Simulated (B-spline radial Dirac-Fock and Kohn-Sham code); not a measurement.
# Es⁵⁹⁺: scattering cross sections and density moments

System: Es⁵⁹⁺, configuration [Kr] 4d4.

Input file task.json (cfg lists n, l and occupation; rrms is the nuclear radius in fm):

```json
{"items": [{
  "Z": 99,
  "q": 59,
  "cfg": [[1, 0, 2], [2, 0, 2], [2, 1, 6], [3, 0, 2], [3, 1, 6], [3, 2, 10], [4, 0, 2], [4, 1, 6], [4, 2, 4]],
  "A": 252,
  "rrms": 5.8505,
  "do": ["scatter"],
  "s": [0.0, 0.05, 0.1, 0.15, 0.2, 0.25, 0.3, 0.35, 0.4, 0.45, 0.5, 0.6, 0.7, 0.8, 0.9, 1.0, 1.1, 1.2, 1.4, 1.6, 1.8, 2.0, 2.5, 3.0, 3.5, 4.0, 5.0, 6.0],
  "pz": [0, 0.1, 0.2, 0.3, 0.4, 0.5, 0.6, 0.8, 1.0, 1.2, 1.4, 1.6, 1.8, 2.0, 2.5, 3.0, 4.0, 5.0, 7.0, 10.0, 15.0, 20.0, 30.0, 40.0, 60.0, 100.0],
  "hv_scatter": [1000, 5000, 8047.8, 10000, 17479.3, 20000, 30000, 50000]
}]}
```

Command: `python xray_run.py task.json out`

Model: Dirac-Fock densities. Program: a radial finite-basis atomic code.

```
Sum of ⟨r⟩                          : 6.011 bohr
Sum of ⟨r²⟩                         : 1.400 bohr²
Sum of ⟨1/r⟩                        : 778.73 per bohr
Langevin diamagnetic susceptibility : -1.11 × 10⁻⁶ cm³/mol
Lamb shielding (α²/3)Σ⟨1/r⟩         : 13820 ppm
```

Coherent scattering is the Thomson cross section weighted by f₀², without anomalous dispersion; incoherent scattering is Klein-Nishina weighted by S. The Lamb formula is the non-relativistic shielding expression. Electron correlation is left out. A dash stands where the photon energy is too low for the impulse approximation behind that column.

```
hν (keV)  coherent (b)  incoherent (b)  incoherent per electron (b)
       1          1063               –                            –
       5          1021               –                            –
  8.0478         959.6               –                            –
      10         910.6               –                            –
 17.4793         703.4               –                            –
      20         638.5           4.493                        0.112
      30         441.7           6.888                        0.172
      50         245.1           9.943                        0.249
```

Values without a named source are computed, but for edge energies of neutral atoms, which are taken from tables.
